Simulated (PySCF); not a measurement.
## Vertical ionisation of several complexes

Computed with PySCF 2.14.0, PBE0, def2-SVP on the ligands and scalar-relativistic core potentials on the metal (def2; Stuttgart 1997 for actinides; CRENBL for Ra), no spin-orbit coupling, vacuum. One electron is taken off at the relaxed geometry; the lower of the one or two spin states computed is given. Charges are Mulliken's.

```
     compound    state  point group  M–first ligand (Å)  ionisation energy (eV)  −ε(HOMO) (eV)  state after  change of charge on M (e)  spin on M after (e)
   [Hg(CO)]2+  singlet          C∞v               2.136                   28.48          25.65      doublet                       0.47                 0.35
 [Pb(H2O)2]2+  singlet           C1               2.358                   22.83          20.41      doublet                       0.20                -0.01
 [Ra(MeCN)]2+  singlet          C3v               2.697                   20.26          17.79      doublet                       0.11                 0.00
[HfO(H2O)3]2+  singlet          C3v               1.711                   20.67          18.32      doublet                       0.42                 0.11
   [Y(mal)]2+  singlet          C2v               2.021                   19.16          17.03      doublet                       0.25                 0.02
```

Task: What follows for compound [ThF2]2+, state singlet, point group C2v, M–first ligand (Å) 1.955?

Result: ionisation energy (eV): 26.57, −ε(HOMO) (eV): 23.86, state after: doublet, change of charge on M (e): 0.48, spin on M after (e): 0.00.

One start shape was tried for each compound. Distances are means of the shortest metal–ligand contacts. Open shells may have lower solutions than those found. Not shown here to be minima: [HfO(H2O)3]2+. Unstable modes were found for [Pb(H2O)2]2+. Ligands: MeCN acetonitrile, mal malondialdehyde enolate. Where the spin on M lies well between 0 and 1 the hole is shared, which such functionals overdo.

Run times: 19 timed runs behind this (inputs of 3 to 11 atoms) took 0.8 s to 3.5 min of wall time each (median 8.7 s), on 2 threads of various Arm Neoverse and Intel Xeon processors. The hosts were shared with other jobs, which can slow a run.
